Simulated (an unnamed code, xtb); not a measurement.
**Two isomers of C5H4N4**

We compare a, `C=Cc1nc(C#N)n[nH]1`, a singlet, with b, `C=Cn1ncnc1C#N`, a singlet. Both are isolated molecules in the gas phase, relaxed with B3LYP/def2-SVP; each stands in its lowest conformer found.

Question: Estimate which is lower in electronic energy at CCSD(T)/def2-SVP + ΔMP2/def2-TZVPP, and by roughly how much.

Answer: The CCSD(T)/def2-SVP + ΔMP2/def2-TZVPP calculation puts structure a lower, by 0.285 eV.

The same difference at several levels:

```
                             level        geometry  E(b) − E(a) (eV)  departure from the last row (eV)  job, with rough time for the two
                          GFN2-xTB        GFN2-xTB              −0.166                            −0.450                      optimisation
                         HF/STO-3G        GFN2-xTB              +0.245                            −0.039              single point, 0.38 s
                r2SCAN-D4/def2-SVP        GFN2-xTB              +0.283                            −0.002               single point, 3.8 s
                    B3LYP/def2-SVP  B3LYP/def2-SVP              +0.292                            +0.007                optimisation, 31 s
                       HF/def2-SVP  B3LYP/def2-SVP              +0.397                            +0.113           part of the CCSD(T) run
                      MP2/def2-SVP  B3LYP/def2-SVP              +0.267                            −0.018           part of the CCSD(T) run
                  CCSD(T)/def2-SVP  B3LYP/def2-SVP              +0.296                            +0.011                      single point
CCSD(T)/def2-SVP + ΔMP2/def2-TZVPP  B3LYP/def2-SVP              +0.285                                               single point, 1.7 min
```

As drawn, b has 1 C–N, 1 C–H in place of 1 C–C, 1 N–H.

GFN2-xTB puts the two in the other order. The largest departure from CCSD(T)/def2-SVP + ΔMP2/def2-TZVPP is that of GFN2-xTB, 0.450 eV. The last row adds to CCSD(T) the change of the MP2 difference between the two basis sets, here −0.011 eV.

With thermal terms from frequencies at re-optimised GFN2-xTB minima (ideal gas, soft modes damped towards free rotors, one conformer each, 298.15 K, 1 atm): on the last row, ΔE + ΔZPE = +0.284, ΔH = +0.281, ΔG = +0.288 eV.

The correlated steps freeze 9 core orbitals. Run with the unnamed code, xtb 6.7.1; the last row on 4 threads of Arm Neoverse V2 on a shared host.

Wall-clock times with 13 atoms in the input: unnamed code (10 runs), 0.18 to 39 s each. They ran on 4 threads of Arm Neoverse V2. Each time covers all that its run computed. The machines were shared, so the times are rough. The unnamed code was a development build.
